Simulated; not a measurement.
Species: Sm XX. Configuration: [Kr] 4d7 (the NIST ground configuration).

All-electron calculation, Dirac Kohn-Sham, exchange-only LDA, spin-unpolarised, spherical densities, finite nucleus; open shells fill j = l - 1/2 first; Fermi nuclear charge, rms radius 5.0819 fm. Program: a radial shooting solver on a logarithmic mesh with Libxc functionals.

Energy parts (eV):
total: -279877.03
kinetic: 303800.67
electron-nucleus: -664853.74
Hartree: 86779.48
exchange: -5603.44

Orbitals (lengths in bohr, moments of r in powers of bohr):
[
 {"orbital": "1s1/2", "occ.": "2", "eigenvalue (eV)": "-47068.05", "<r>": "0.02276", "<r^4>": "1.321e-06"},
 {"orbital": "2s1/2", "occ.": "2", "eigenvalue (eV)": "-8097.854", "<r>": "0.09656", "<r^4>": "0.0002118"},
 {"orbital": "2p1/2", "occ.": "2", "eigenvalue (eV)": "-7704.583", "<r>": "0.08076", "<r^4>": "0.0001316"},
 {"orbital": "2p3/2", "occ.": "4", "eigenvalue (eV)": "-7102.518", "<r>": "0.08738", "<r^4>": "0.0001697"},
 {"orbital": "3s1/2", "occ.": "2", "eigenvalue (eV)": "-2149.583", "<r>": "0.2542", "<r^4>": "0.008249"},
 {"orbital": "3p1/2", "occ.": "2", "eigenvalue (eV)": "-1980.339", "<r>": "0.2436", "<r^4>": "0.007526"},
 {"orbital": "3p3/2", "occ.": "4", "eigenvalue (eV)": "-1857.681", "<r>": "0.2562", "<r^4>": "0.009081"},
 {"orbital": "3d3/2", "occ.": "4", "eigenvalue (eV)": "-1563.631", "<r>": "0.2277", "<r^4>": "0.006624"},
 {"orbital": "3d5/2", "occ.": "6", "eigenvalue (eV)": "-1536.927", "<r>": "0.2316", "<r^4>": "0.007019"},
 {"orbital": "4s1/2", "occ.": "2", "eigenvalue (eV)": "-777.2519", "<r>": "0.5538", "<r^4>": "0.1686"},
 {"orbital": "4p1/2", "occ.": "2", "eigenvalue (eV)": "-710.3601", "<r>": "0.5604", "<r^4>": "0.1825"},
 {"orbital": "4p3/2", "occ.": "4", "eigenvalue (eV)": "-679.3098", "<r>": "0.5832", "<r^4>": "0.2127"},
 {"orbital": "4d3/2", "occ.": "4", "eigenvalue (eV)": "-567.6673", "<r>": "0.5948", "<r^4>": "0.2469"},
 {"orbital": "4d5/2", "occ.": "3", "eigenvalue (eV)": "-561.5082", "<r>": "0.6017", "<r^4>": "0.2576"}
]

The highest occupied level is 4d5/2 at -561.51 eV. For comparison, the ionisation energy in NIST's Atomic Spectra Database is 581 eV (theoretical). In exact Kohn-Sham theory the highest level is minus the ionisation energy, but local and semilocal functionals leave it too shallow, through self-interaction and a potential that decays too fast; potentials with the right tail come closer. Summed over all electrons, <r^2> = 7.093 bohr^2, which gives a Langevin (diamagnetic) susceptibility term of -5.62 x 10^-6 cm^3/mol.

Beside tabulated values, note that spin-unpolarised runs miss the spin-polarisation part of the exchange energy of open shells.

Run time: the run behind this took 0.13 s of wall time on one thread (processor not recorded).
